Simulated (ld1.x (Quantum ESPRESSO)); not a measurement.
Building the TM potential for Au (PBE, scalar-relativistic).

```json
{
 "Element": "Au (Z = 79)",
 "Generator": "ld1.x (Quantum ESPRESSO) 7.5",
 "Type": "norm-conserving Troullier–Martins (Kleinman–Bylander form)",
 "Functional": "PBE",
 "Relativity": "scalar-relativistic",
 "Frozen core": "[Kr] 4d10 4f14",
 "Valence charge": "19",
 "Reference configuration": "5s2 5p6 5d10 6s1 6p0",
 "Partial waves": "5s (bound): rc 1.60 bohr; 5p (bound): rc 1.40 bohr; 5d (bound): rc 2.35 bohr",
 "Local potential": "all-electron potential smoothed inside 1.25 bohr (lloc = -1)",
 "Core correction": "a·sin(br)/r model core inside 1.25 bohr"
}
```

Occupied shells without a wave of their own: 6s. They enter only through the test configuration that unscreens the potential, and ld1.x also counts them in the model core charge.

All-electron outer shells of the reference configuration (PBE, scalar-relativistic, ld1.x):

```tsv
shell	level (eV)	outermost node (bohr)	outermost maximum (bohr)
4d	-325.90	0.20	0.41
5s	-108.37	0.48	0.84
4f	-81.12	–	0.37
5p	-59.78	0.52	0.96
5d	-6.88	0.56	1.21
6s	-5.76	1.11	2.32
6p	-0.77	1.32	3.64
```

**Question.** Is a potential produced?

**Answer.** No. ld1.x (Quantum ESPRESSO) 7.5 stopped with "run_pseudo: Errors in PS-KS equation": the pseudo-atom solver did not find the valence states with the expected number of nodes, which is the usual sign of a ghost state. Before that it printed "Warning: n=2, l=0 expected 1 nodes, found 2".

Time and hardware: the calculation behind this lasted 0.54 s of wall time on one thread (processor not recorded).
